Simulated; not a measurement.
Consider the formal exchange of groups at the Si–O bond: `C[SiH2][O][ZnH]` + `FCC(F)F` → `C[SiH2]CF` + `FC(F)[O][ZnH]`.

Computed with an electronic-structure code on PBE0-D4/def2-TZVP structures; ΔE is electronic, products minus reactants. CBS: MP2 limit from def2 TZ/QZ plus the TZ coupled-cluster correction, frozen cores. Scalar relativity is left out up to krypton. One conformer a species, not always the lowest.

```json
{"species": "`C[SiH2][O][ZnH]`", "MP2/def2-QZVPP energy (Eh)": "-2184.27885"}
{"species": "`FCC(F)F`", "MP2/def2-QZVPP energy (Eh)": "-377.14486"}
{"species": "`C[SiH2]CF`", "MP2/def2-QZVPP energy (Eh)": "-469.06818"}
{"species": "`FC(F)[O][ZnH]`", "MP2/def2-QZVPP energy (Eh)": "-2092.31156"}
```

Task: Work out ΔE.

Result: ΔE = (-469.06818) + (-2092.31156) − (-2184.27885) − (-377.14486) = 0.04397 Eh = +115.4 kJ/mol. CCSD(T)/CBS gives +109.6 kJ/mol.

Largest T1 diagnostic among the species: 0.015.

At CCSD(T), def2-SVP lies −22.8 kJ/mol from the extrapolated value and def2-TZVPP −3.8 kJ/mol. From BLYP to BHLYP (50 % exact exchange), in def2-TZVPP and without D4, ΔE moves by +13.6 kJ/mol. Leaving LDA and LC-ωPBE aside and taking each functional with its dispersion term where it has one, the values, not all of them listed here, spread over 24.1 kJ/mol, from revPBE-D4 to BHLYP-D4.

Wall-clock times of runs on species here (7 to 11 atoms): revPBE-D4/def2-TZVPP single point (4 runs), 1.1 to 2.8 s each on 2 to 4 threads; CCSD(T)/def2-TZVPP single point (2 runs), 28 s to 8.8 min each on 2 threads. They ran on various AMD EPYC and Arm Neoverse processors (where recorded). Some hosts were shared with other jobs. The program was a development build.
